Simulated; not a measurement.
Reactions of `O[SiH2]C=C[SiH](O)O`.

Program: an electronic-structure code. Geometries: PBE0-D4/def2-TZVP. ΔE: electronic, gas phase. CCSD(T)/CBS is the MP2 limit (def2-TZVPP, def2-QZVPP) plus CCSD(T) − MP2 in def2-TZVPP, frozen cores. This one scheme is used for every species. Double bonds are as drawn, so ΔE can hold a change between cis and trans. def2 core potentials past Kr. For As, Ge, Mo outer-core shells are correlated without core-valence functions, which leaves a few kJ/mol of doubt a bond. Scalar relativity is left out up to krypton. Each species was taken in one conformer, which may not be the lowest.

Order these by ΔE at CCSD(T)/CBS, lowest first. (Best estimate.)
A. `O[SiH2]/C=C\[SiH](O)O` + `C[SiH](O)F` → `C[SiH](F)O[SiH2]O` + `C=C[SiH](O)O`
B. `O[SiH2]/C=C\[SiH](O)O` + `OCC[SiH2]Cl` → `OCC[SiH2]O` + `O[SiH](O)/C=C\[SiH2]Cl`
C. `O[SiH2]/C=C\[SiH](O)O` + H₂O → `O/C=C/[SiH2]O` + `O[SiH2]O`
D. `O[SiH2]/C=C\[SiH](O)O` + `[OH][GeH2][OH]` → `[OH][GeH2][SiH](O)O` + `O/C=C/[SiH2]O`
E. `O[SiH2]/C=C\[SiH](O)O` + `[OH][Mo]([OH])([OH])([OH])([F])[Cl]` → `O[SiH](O)/C=C\[SiH2]Cl` + `[OH][Mo]([OH])([OH])([OH])([OH])[F]`
F. `O[SiH2]/C=C\[SiH](O)O` + `N[SiH](O)O` → `O[SiH2]N[SiH](O)O` + `C=C[SiH](O)O`
G. `O[SiH2]/C=C\[SiH](O)O` + `[AsH3]` → `O[SiH2][AsH2]` + `C=C[SiH](O)O`
H. `O[SiH2]/C=C\[SiH](O)O` + `O[SiH3]` → `O[SiH](O)[SiH3]` + `O/C=C/[SiH2]O`

A (-130.2 kJ/mol), F (-79.5 kJ/mol), G (-24.3 kJ/mol), B (-9.0 kJ/mol), E (+19.3 kJ/mol), C (+60.0 kJ/mol), D (+89.3 kJ/mol), H (+152.3 kJ/mol).

Largest T1 diagnostic: 0.026, for `[OH][Mo]([OH])([OH])([OH])([OH])[F]`, so its coupled-cluster energy is less sure.

Wall-clock times of runs on species here (3 to 15 atoms): PBE0-D4/def2-TZVPP single point (20 runs), 0.2 to 12 s each on 2 to 4 threads, plus one NVIDIA H100 GPU for 6 of the runs; PBE0-D4/def2-TZVP vibrational analysis (14 runs), 0.8 s to 3.6 min each on 2 to 4 threads, plus one NVIDIA H100 GPU for 4 of the runs. They ran on various AMD EPYC and Arm Neoverse processors (where recorded). Some hosts and some GPUs were shared, and the program was a development build.
